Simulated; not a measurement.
Reactions of CH5FSiZn, SMILES `C[SiH](F)[ZnH]`.

Computed with an electronic-structure code on PBE0-D4/def2-TZVP structures; ΔE is electronic, products minus reactants. CBS: MP2 limit from def2 TZ/QZ plus the TZ coupled-cluster correction, frozen cores. This one scheme is used for every species. Functionals use def2-TZVPP. For Br, Se outer-core shells are correlated without core-valence functions, which leaves a few kJ/mol of doubt a bond. Scalar relativity is left out up to krypton. Each species was taken in one conformer, which may not be the lowest. Close contacts that the SMILES don't draw, and that count in the energies: Br···B 2.32 Å in `BCBr`.

```
                                                              reaction  B2PLYP (kJ/mol)  PBE-D4 (kJ/mol)
                   `C[SiH](F)[ZnH]` + CH₃SH → `C[S][ZnH]` + `C[SiH2]F`              -84              -71
  `C[SiH](F)[ZnH]` + `C=C=C[SeH]` → `C=C=[CH][ZnH]` + `C[SiH](F)[SeH]`             -123             -111
                `C[SiH](F)[ZnH]` + `BNC` → `B[N](C)[ZnH]` + `C[SiH2]F`              -18               -2
            `C[SiH](F)[ZnH]` + `OC(F)F` → `FC(F)[O][ZnH]` + `C[SiH2]F`              -79              -56
               `C[SiH](F)[ZnH]` + `BCBr` → `[ZnH][Br]` + `BC[SiH](C)F`             -221             -196
                    `C[SiH](F)[ZnH]` + `BO` → `BO[SiH](C)F` + `[ZnH2]`             -106              -81
   `C[SiH](F)[ZnH]` + `OCO[SiH3]` → `C[SiH](O)F` + `[SiH3]O[CH2][ZnH]`             -134             -113
        `C[SiH](F)[ZnH]` + `N[SiH2]F` → `C[SiH](F)N[SiH2]F` + `[ZnH2]`              -73              -58
     `C[SiH](F)[ZnH]` + `[OH][AlH2]` → `C[SiH](F)[O][AlH2]` + `[ZnH2]`             -138             -112
`C[SiH](F)[ZnH]` + `N[SiH](Cl)Cl` → `C[SiH](F)N[SiH](Cl)Cl` + `[ZnH2]`              -72              -60
```

Q: Give the CCSD(T)/CBS values in the same order. (Best estimate.)

A: Computed: -87, -127, -20, -77, -226, -104, -137, -74, -135, -76 kJ/mol.

Largest T1 diagnostic: 0.016, for `[ZnH2]`.

Wall-clock times of runs on species here (3 to 13 atoms): PBE-D4/def2-TZVPP single point (26 runs), 0.4 to 12 s each on 2 to 4 threads, plus one NVIDIA H100 GPU for 2 of the runs; PBE0-D4/def2-TZVP vibrational analysis (19 runs), 7.5 s to 2.5 min each on 2 to 4 threads, plus one NVIDIA H100 GPU for one of the runs. They ran on various AMD EPYC, Arm Neoverse and Intel Xeon processors (where recorded). Some hosts and some GPUs were shared with other jobs. The program was a development build.
